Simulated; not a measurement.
The numbers below are computed, except where a source is named.
Md+, configuration [Rn] 5f13 7s1 (the NIST ground configuration).

Level of theory: non-relativistic Kohn-Sham, r2SCAN, spin-unpolarised, spherical densities, point nucleus; meta-GGA in the generalised Kohn-Sham scheme; relativity is left out, which matters for an element this heavy (a radial shooting solver on a logarithmic mesh with Libxc functionals).

Energy parts (eV):
total: -871750.40
kinetic: 871590.29
electron-nucleus: -2068621.21
Hartree: 339124.31
exchange-correlation: -13843.78

Orbitals (lengths in bohr, moments of r in powers of bohr):
orbital  occ.  eigenvalue (eV)      <r^2>   <1/r>       <r^4>      <r>
1s          2        -122057.6  0.0002991   100.4   2.251e-07  0.01496
2s          2        -21607.41   0.004559   23.92  0.00003469  0.06240
2p          6        -20964.76   0.003340   23.96  0.00002139  0.05257
3s          2        -5622.470    0.02706   9.509    0.001083   0.1542
3p          6        -5302.249    0.02458   9.472   0.0009306   0.1459
3d         10        -4704.553    0.01845   9.427   0.0005827   0.1260
4s          2        -1492.194     0.1173   4.397     0.01939   0.3230
4p          6        -1338.630     0.1167   4.321     0.01957   0.3211
4d         10        -1051.467     0.1132   4.179     0.01939   0.3143
4f         14        -650.9521     0.1009   3.972     0.01739   0.2954
5s          2        -330.2598     0.4758   2.085      0.3155   0.6531
5p          6        -267.0043     0.5113   1.997      0.3710   0.6754
5d         10        -154.4875     0.6126   1.801      0.5626   0.7350
6s          2         -47.1494      2.533  0.8525       9.360    1.505
6p          6         -30.0873      3.256  0.7495       16.21    1.699
5f         13         -21.2526      1.196   1.333       2.968   0.9937
7s          1          -7.8182      20.20  0.2864       594.3    4.258

The highest occupied level is 7s at -7.818 eV. For comparison, the ionisation energy in NIST's Atomic Spectra Database is 12.4 eV (semi-empirical). In exact Kohn-Sham theory the highest level is minus the ionisation energy, but local and semilocal functionals leave it too shallow, through self-interaction and a potential that decays too fast; potentials with the right tail come closer. Summed over all electrons, <r^2> = 74.39 bohr^2, which gives a Langevin (diamagnetic) susceptibility term of -58.9 x 10^-6 cm^3/mol. The electron density at the nucleus is 7.459e+05 e/bohr^3. Virial ratio -V/T = 2.00018.

Beside tabulated values, note that spin-unpolarised runs miss the spin-polarisation part of the exchange energy of open shells.

Timing: the run behind this took 0.1 s of wall time on one thread (processor not recorded).
